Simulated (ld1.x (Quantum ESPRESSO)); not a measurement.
# Pseudopotential generation for Li: ultrasoft, LDA (PZ), scalar-relativistic.

| Property | Result |
| --- | --- |
| Element | lithium |
| Generator | ld1.x (Quantum ESPRESSO) 7.5 |
| Type | ultrasoft |
| Functional | LDA (PZ) |
| Relativity | scalar-relativistic |
| Frozen core | [He] |
| Valence charge | 1 |
| Reference configuration | 2s1 2p0 |
| Partial waves | 2s (bound): rcut 1.75, rcutus 1.90 bohr; 2s channel at 3 Ry: rcut 1.75, rcutus 1.90 bohr; 2p (bound, empty): rcut 3.80, rcutus 4.75 bohr; 2p channel at 4.5 Ry: rcut 3.80, rcutus 4.75 bohr |
| Local potential | all-electron potential smoothed inside 1.85 bohr (lloc = -1) |
| Core correction | a·sin(br)/r model core, default radius (core density twice the valence density) |
| Augmentation charge | built from norm-conserving waves at rcut, not smoothed further |

All-electron outer shells of the reference configuration (LDA (PZ), scalar-relativistic, ld1.x):

```tsv
shell	level (eV)	outermost node (bohr)	outermost maximum (bohr)
1s	-51.10	–	0.36
2s	-2.88	0.84	3.12
2p	-1.13	–	3.91
```

Problem. Does this generation succeed?

Solution. No. ld1.x (Quantum ESPRESSO) 7.5 stopped with "run_pseudo: Errors in PS-KS equation": the pseudo-atom solver did not find the valence states with the expected number of nodes, which is the usual sign of a ghost state. Before that it printed "Warning: n=1, l=0 expected 0 nodes, found 1".

Timing: the run behind this lasted 0.25 s of wall time on one thread (processor not recorded).
